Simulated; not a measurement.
# Ligand exchange: Cd(CH3)2 + CH4S → Cd(CH3)(SH) + C2H6

Species: Cd(CH3)2 (dimethylcadmium), singlet; CH4S (methanethiol) `CS`, singlet; Cd(CH3)(SH), singlet; C2H6 (ethane) `CC`, singlet. The partners trade CH3 for SH: Cd–CH3 and C–SH bonds give way to Cd–SH and C–CH3.

Shapes, held fixed at every level: PBE0-D4/def2-TZVP. Programs: an electronic-structure code. Electronic energies: no zero-point or thermal term.

(1) Estimate ΔE of this reaction.

Answers

(1) The highest level, CCSD(T)/def2-TZVPP, gives ΔE = -125.4 kJ/mol; the levels span -163.1 to -123.6. The column of differences is taken from that level and isn't an error. No measured value is set beside it here. For atoms past krypton def2 sets carry core potentials with scalar relativity. Outer-core shells of Cd are correlated in most correlated rows, in sets that cover them unevenly. Core time is wall time times threads, on shared x86 and Arm servers, and rough.

```json
{"level": "HF/def2-SVP", "kind": "Hartree–Fock", "ΔE (kJ/mol)": "-163.1", "less CCSD(T)/def2-TZVPP": "-37.7", "core time (sum over the molecules)": "–"}
{"level": "SPW92/def2-TZVPP", "kind": "LDA", "ΔE (kJ/mol)": "-123.6", "less CCSD(T)/def2-TZVPP": "+1.8", "core time (sum over the molecules)": "7.8 s"}
{"level": "BHLYP-D4/def2-TZVPP", "kind": "global hybrid", "ΔE (kJ/mol)": "-138.9", "less CCSD(T)/def2-TZVPP": "-13.5", "core time (sum over the molecules)": "17 s"}
{"level": "r2SCAN0-D4/def2-TZVPP", "kind": "global hybrid", "ΔE (kJ/mol)": "-135.4", "less CCSD(T)/def2-TZVPP": "-10.0", "core time (sum over the molecules)": "25 s"}
{"level": "wB97M-V/def2-TZVPP", "kind": "range-separated hybrid", "ΔE (kJ/mol)": "-129.0", "less CCSD(T)/def2-TZVPP": "-3.6", "core time (sum over the molecules)": "65 s"}
{"level": "MP2/def2-TZVPP", "kind": "perturbation theory", "ΔE (kJ/mol)": "-123.8", "less CCSD(T)/def2-TZVPP": "+1.6", "core time (sum over the molecules)": "–"}
{"level": "CCSD(T)/def2-TZVPP", "kind": "coupled cluster or CI", "ΔE (kJ/mol)": "-125.4", "less CCSD(T)/def2-TZVPP": "0.0", "core time (sum over the molecules)": "8.9 min"}
```

Time and hardware: 26 timed runs behind this (inputs of 6 to 9 atoms) took 0.2 s to 1.9 min of wall time each (median 2 s), on 2 to 4 threads of Intel Xeon 6975P-C (where recorded). For example: BHLYP-D4/def2-TZVPP single point (4 runs), 0.4 to 4.3 s each; CCSD(T)/def2-SVP single point (4 runs), 0.2 to 9.5 s each; wB97M-V/def2-TZVPP single point (4 runs), 1.1 to 14 s each; CCSD(T)/def2-TZVPP single point (4 runs), 1.4 s to 1.9 min each. Each time covers all that its run computed. Some hosts were shared, and the program was a development build.
